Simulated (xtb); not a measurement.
xtb input (GFN-FF):

```bash
xtb mol.xyz --gfnff --opt tight --chrg 1 --uhf 1
```
mol.xyz:
```
2

B     -0.00000000    -0.00000000    -1.79722629
I      0.00000000     0.00000000     0.16954965
```

Output:

```
           -------------------------------------------------
          |                Calculation Setup                |
           -------------------------------------------------

          ==================== Thresholds ====================
          CN  :   150.00000
          rep :   500.00000
          disp:  2500.00000
          HB1 :   250.00000
          HB2 :   450.00000

          Pauling EN used:
          Z : 5  EN :  2.04
          Z :53  EN :  2.66
          electric field strengths (au): 0.000

           -------------------------------------------------
          |           Force Field Initialization            |
           -------------------------------------------------

          distances ...
          ----------------------------------------
          generating topology and atomic info file ...
          pair mat ...
          computing topology distances matrix with Floyd-Warshall algo ...
          making topology EEQ charges ...
          #fragments for EEQ constrain: 1
          ----------------------------------------
          generating topology and atomic info file ...
          pair mat ...
          computing topology distances matrix with Floyd-Warshall algo ...
          making topology EEQ charges ...
          #fragments for EEQ constrain: 1
          rings ...
          # BATM   0
          # H in HB   0

  atom   neighbors  erfCN metchar sp-hybrid imet pi  qest     coordinates
    1  B       1    0.98   0.00         0    0    0   0.384   -0.000000   -0.000000   -3.396265
    2  I       1    0.98   0.00         0    0    0   0.616    0.000000    0.000000    0.320402

          #atoms :   2
          #bonds :   1
          #angl  :   0
          #tors  :   0
          #nmol  :   1
          #optfrag :   1
           -------------------------------------------------
          |                   G F N - F F                   |
          |          A general generic force-field          |
          |                  Version 1.0.3                  |
           -------------------------------------------------
          Number of HB bonds (bound hydrogen)     0
          Number of HB bonds (unbound hydrogen)   0
          Number of XB bonds                      0

 E+G (total)                   0 d,  0 h,  0 min,  0.000 sec
 distance/D3 list               ...        0 min,  0.000 sec (  1.306%)
 non bonded repulsion           ...        0 min,  0.000 sec ( 11.003%)
 dCN                            ...        0 min,  0.000 sec (  3.232%)
[...]

........................................................................
.............................. CYCLE    5 ..............................
........................................................................
     iter. time                 ...        0 min,  0.000 sec
 * total energy  :     1.3610010 Eh     change       -0.2283695E-05 Eh
   gradient norm :     0.0004089 Eh/α   predicted    -0.2757087E-05 (  20.73%)
   displ. norm   :     0.0027646 α      lambda       -0.7534888E-06
   maximum displ.:     0.0027646 α      in ANC's #1, #1, #1, ...

........................................................................
.............................. CYCLE    6 ..............................
........................................................................
     iter. time                 ...        0 min,  0.000 sec
 * total energy  :     1.3610004 Eh     change       -0.5684806E-06 Eh
   gradient norm :     0.0000020 Eh/α   predicted    -0.3768313E-06 ( -33.71%)
   displ. norm   :     0.0000139 α      lambda       -0.2438649E-08
   maximum displ.:     0.0000139 α      in ANC's #1, #1, #1, ...

   *** GEOMETRY OPTIMIZATION CONVERGED AFTER 6 ITERATIONS ***

------------------------------------------------------------------------
 total energy gain   :        -0.0077467 Eh       -4.8612 kcal/mol
 total RMSD          :         0.2103215 a0        0.1113 Å
 total power (kW/mol):        -3.3898458 (step)********** (real)
------------------------------------------------------------------------

 ANCopt (total)                0 d,  0 h,  0 min,  0.001 sec
 optimizer setup                ...        0 min,  0.000 sec ( 10.567%)
 model hessian                  ...        0 min,  0.000 sec (  5.659%)
 ANC generation                 ...        0 min,  0.000 sec ( 14.117%)
 coordinate transformation      ...        0 min,  0.000 sec (  2.736%)
 single point calculation       ...        0 min,  0.000 sec ( 15.889%)
 optimization log               ...        0 min,  0.000 sec ( 12.142%)
 hessian update                 ...        0 min,  0.000 sec (  1.120%)
 rational function              ...        0 min,  0.000 sec ( 14.572%)

================
 final structure:
================
2
 xtb: 6.7.1 (edcfbbe)
B            0.00000000000000        0.00000000000000       -1.90852362266976
I            0.00000000000000       -0.00000000000000        0.28084698266976
Note: The following floating-point exceptions are signalling: IEEE_UNDERFLOW_FLAG IEEE_DENORMAL
normal termination of xtb

 Bond Distances (Angstroems)
 ---------------------------
B1-I2=2.1894         I2-B1=2.1894
 I  B  Rav=2.1894 sigma=0.0000  Rmin=2.1894  Rmax=2.1894     1

 selected bond angles (degree)
 --------------------

 selected dihedral angles (degree)
 ---------------------------------

           -------------------------------------------------
          |                Final Singlepoint                |
           -------------------------------------------------
         :::::::::::::::::::::::::::::::::::::::::::::::::::::
         ::                     SUMMARY                     ::
         :::::::::::::::::::::::::::::::::::::::::::::::::::::
         :: total energy               1.361000415303 Eh    ::
         :: gradient norm              0.000002040104 Eh/a0 ::
         ::.................................................::
         :: bond energy               -0.049612115040 Eh    ::
         :: angle energy               0.000000000000 Eh    ::
         :: torsion energy             0.000000000000 Eh    ::
         :: repulsion energy           0.001923883591 Eh    ::
         :: electrostat energy         1.409229227052 Eh    ::
         :: dispersion energy         -0.000540580300 Eh    ::
         :: HB energy                  0.000000000000 Eh    ::
         :: XB energy                  0.000000000000 Eh    ::
         :: bonded atm energy          0.000000000000 Eh    ::
         :: external energy            0.000000000000 Eh    ::
         :: add. restraining           0.000000000000 Eh    ::
         :: total charge               1.000000000000 e     ::
         :::::::::::::::::::::::::::::::::::::::::::::::::::::

           -------------------------------------------------
          |                Property Printout                |
           -------------------------------------------------

molecular dipole:
                 x           y           z       tot (Debye)
 q only:        0.000      -0.000      -0.553       1.405
           -------------------------------------------------
          |                Geometry Summary                 |
           -------------------------------------------------

      molecular mass/u    :      137.7154999
   center of mass at/Å    :        0.0000000      -0.0000000       0.1089757
  moments of inertia/u·Å² :        0.4305295E-48   0.4775290E+02   0.4775290E+02
rotational constants/cm⁻¹ :        0.3915558E+50   0.3530180E+00   0.3530180E+00

optimized geometry written to: xtbopt.xyz

           -------------------------------------------------
          | TOTAL ENERGY                1.361000415303 Eh   |
          | GRADIENT NORM               0.000002040104 Eh/α |
           -------------------------------------------------
########################################################################
[WARNING] Runtime exception occurred
-1- gfnff_setup: Could not read topology file.
########################################################################

------------------------------------------------------------------------
------------------------------------------------------------------------
 total:
 SCF:
 ANC optimizer:
```
